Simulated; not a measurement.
Values are calculated unless marked as measured or tabulated.
Task: Valence configurations of Ts I (all share [Rn]). Level of theory: non-relativistic Kohn-Sham, SCAN, spin-polarised, spherical densities, point nucleus; open shells are filled with parallel spins first (spin-orbit coupling, left out, can overturn this in heavy ions); meta-GGA in the generalised Kohn-Sham scheme; relativity is left out, which matters for an element this heavy (a radial shooting solver on a logarithmic mesh with Libxc functionals). Order these by energy: 5f14 6d10 7s1 7p6; 5f14 6d9.5 7s2 7p5.5; 5f13.5 6d10 7s2 7p5.5; 5f13.5 6d9.5 7s2 7p6; 5f14 6d10 7s2 7p5; 5f14 6d9 7s2 7p6; 5f13 6d10 7s2 7p6.

Result: From the lowest, in eV above it: 5f14 6d10 7s2 7p5 0.000; 5f14 6d10 7s1 7p6 7.159; 5f14 6d9.5 7s2 7p5.5 17.261; 5f14 6d9 7s2 7p6 35.079; 5f13.5 6d10 7s2 7p5.5 86.706; 5f13.5 6d9.5 7s2 7p6 105.03; 5f13 6d10 7s2 7p6 176.44. A standard periodic table (an extrapolation for this element) lists [Rn] 5f14 6d10 7s2 7p5 as the ground configuration; this level of theory agrees among the configurations tried. The energies are those of spherical high-spin densities, not of single terms. Relativity is left out, which favours d and f over s occupation in heavy atoms.

Run times: 7 timed runs behind this took 0.45 to 0.63 s of wall time each (median 0.49 s), on one thread of Arm Neoverse N1. The hosts were shared with other jobs.
